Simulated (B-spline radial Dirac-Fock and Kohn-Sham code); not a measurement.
# X-ray scattering factor of I²⁵⁺

System: iodine as I²⁵⁺, configuration [Ar] 3d10.

Input file task.json (cfg lists n, l and occupation; rrms is the nuclear radius in fm):

```json
{"items": [{
  "Z": 53,
  "q": 25,
  "cfg": [[1, 0, 2], [2, 0, 2], [2, 1, 6], [3, 0, 2], [3, 1, 6], [3, 2, 10]],
  "A": 127,
  "rrms": 4.75,
  "do": ["scatter"],
  "s": [0.0, 0.06, 0.08, 0.1, 0.12, 0.15, 0.19, 0.24, 0.3, 0.37, 0.47, 0.58, 0.73, 0.91, 1.14, 1.42, 1.77, 2.21, 2.76, 3.45, 4.3, 5.37, 6.71],
  "pz": [0, 0.1, 0.14, 0.19, 0.27, 0.38, 0.53, 0.73, 1.0, 1.4, 2.0, 2.8, 3.9, 5.4, 7.5, 10.0, 15.0, 20.0, 28.0, 40.0, 55.0],
  "hv_scatter": [1000, 2000, 5000, 8047.8, 17479.3, 50000, 100000, 1000000]
}]}
```

Launch: `python xray_run.py task.json out`

Level of theory: Dirac-Fock densities; a radial B-spline solver. f₀ is the Fourier transform of the spherical electron density, S the Waller-Hartree incoherent function, and s = sin θ/λ.

```csv
s (Å⁻¹),f₀,S
0,28.000,0.000
0.06,27.950,0.042
0.08,27.911,0.074
0.1,27.861,0.116
0.12,27.801,0.167
0.15,27.689,0.259
0.19,27.504,0.414
0.24,27.215,0.654
0.3,26.786,1.008
0.37,26.183,1.502
0.47,25.149,2.339
0.58,23.819,3.399
0.73,21.781,4.992
0.91,19.176,6.985
1.14,15.919,9.447
1.42,12.485,12.104
1.77,9.341,14.817
2.21,7.006,17.422
2.76,5.569,19.811
3.45,4.550,21.952
4.3,3.513,23.746
5.37,2.471,25.123
6.71,1.704,26.056
```

f₀ starts at the number of electrons, 28, and has fallen to half at s ≈ 1.30 Å⁻¹. The sum of ⟨r²⟩ over the electrons is 1.887 bohr².

Values without a named source are computed, but for edge energies of neutral atoms, which are taken from tables.
